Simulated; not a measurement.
Consider the ligand exchange at the Sn–S bond: `C[S][SnH2][CH3]` + `CCO` → `CC[O][SnH2][CH3]` + CH₃SH.

Calculated with an electronic-structure code (gas phase, PBE0-D4/def2-TZVP geometries, no zero-point term in ΔE). CBS: MP2 limit from def2 TZ/QZ plus the TZ coupled-cluster correction, frozen cores. This one scheme is used for every species. def2 core potentials past Kr. For Sn outer-core shells are correlated without core-valence functions, which leaves a few kJ/mol of doubt a bond. Each species was taken in one conformer, which may not be the lowest.

```csv
species,HF/def2-QZVPP energy (Eh)
`C[S][SnH2][CH3]`,-691.34298
`CCO`,-154.15646
`CC[O][SnH2][CH3]`,-407.72156
CH₃SH,-437.76589
```

Task: Work out ΔE.

Result: ΔE = (-407.72156) + (-437.76589) − (-691.34298) − (-154.15646) = 0.01199 Eh = +31.5 kJ/mol. CCSD(T)/CBS gives +36.6 kJ/mol.

Largest T1 diagnostic among the species: 0.012.

From PBE to PBE0 (25 % exact exchange), in def2-TZVPP and without D4, ΔE moves by +3.2 kJ/mol.

Wall times of runs on species here: PBE0-D4/def2-TZVP vibrational analysis (3 runs), 7.5 s to 2.2 min each. They ran on 2 to 4 threads of Intel Xeon 6975P-C (where recorded). Some shared hosts; development build.
